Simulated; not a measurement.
Start from `C[S][Zn][NH2]` and change one atom or group to get `C[S][Zn][F]`.

PBE0-D4/def2-TZVP geometries, multiplicity 1. Each molecule was computed in one conformer, which needn't be the lowest.

Scalar relativity is left out up to krypton.

| property | `C[S][Zn][NH2]` |
| --- | --- |
| HOMO–LUMO gap (B3LYP/def2-TZVPP) / eV | 5.64 |
| size of the dipole moment (B3LYP/def2-TZVPP) / D | 0.99 |
| LUMO energy (ωB97M-V/def2-TZVPP) / eV | 0.99 |
| HOMO energy (B3LYP/def2-TZVPP) / eV | -6.42 |
| zero-point energy (PBE0-D4/def2-TZVP) / kJ/mol | 167.4 |
| size of the dipole moment (ωB97M-V/def2-TZVPP) / D | 1.01 |

Question: Give the same properties after the change, and the shifts. (An estimate is asked.)

Answer: The calculation gave: 
```csv
property,`C[S][Zn][F]`,shift
HOMO–LUMO gap (B3LYP/def2-TZVPP) / eV,5.36,-0.28
size of the dipole moment (B3LYP/def2-TZVPP) / D,2.59,1.60
LUMO energy (ωB97M-V/def2-TZVPP) / eV,0.43,-0.56
HOMO energy (B3LYP/def2-TZVPP) / eV,-6.93,-0.51
zero-point energy (PBE0-D4/def2-TZVP) / kJ/mol,107.5,-59.9
size of the dipole moment (ωB97M-V/def2-TZVPP) / D,2.44,1.43
```

With PBE0 the HOMO falls by 0.51 eV and the LUMO falls by 0.77 eV, so the gap narrows by about 0.26 eV. PBE moves the HOMO by -0.48 eV and ωB97M-V by -0.50 eV. The zero-point energy changes by -59.9 kJ/mol with -6 modes. Dipoles are sizes alone; their direction can turn.

B3LYP here is the variant with VWN-RPA as its local correlation; programs differ in this.

Positive LUMOs are unbound, so they and the gaps depend on the basis.

Wall times of runs on species here (7 to 9 atoms): PBE0-D4/def2-TZVPP single point (2 runs), 2.2 to 3.1 s each; B97M-V/def2-TZVPP single point (2 runs), 6.5 to 9 s each; wB97M-V/def2-TZVPP single point (2 runs), 8 to 11 s each; PBE0-D4/def2-TZVP relaxation (2 runs), 31 to 47 s each; PBE0-D4/def2-TZVP vibrational analysis (2 runs), 71 s to 2 min each. They ran on 4 threads of Arm Neoverse V1 or Arm Neoverse V2. The hosts were shared, and the program was a development build.
